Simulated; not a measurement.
The gradient vanishes at this geometry of C2H7FSi (point group C1).

```xyz
11

C     -1.3689     0.2414    -0.3301
C     -0.2624    -0.6307     0.2351
Si     1.4704     0.1396     0.1323
F     -1.3431     1.5146     0.2726
H     -1.2469     0.3938    -1.4152
H     -2.3690    -0.1809    -0.1388
H     -0.2453    -1.5798    -0.3272
H     -0.4794    -0.8903     1.2838
H      1.7239     0.6260    -1.2610
H      1.6357     1.2761     1.0854
H      2.4852    -0.9098     0.4631
```
Charge 0, spin multiplicity 1.

Problem. Is this stationary point a minimum or a saddle point for PBE/def2-TZVP, restricted as run? Give the evidence from the Hessian.

Solution. Minimum. Modes (cm⁻¹): 82, 140, 203, 409, 504, 587, 673, 789, 890, 912, 921, 925 (the lowest ones). Another start of this set ends 261.8 kJ/mol lower at this level (C[SiH](C)F; Cs).
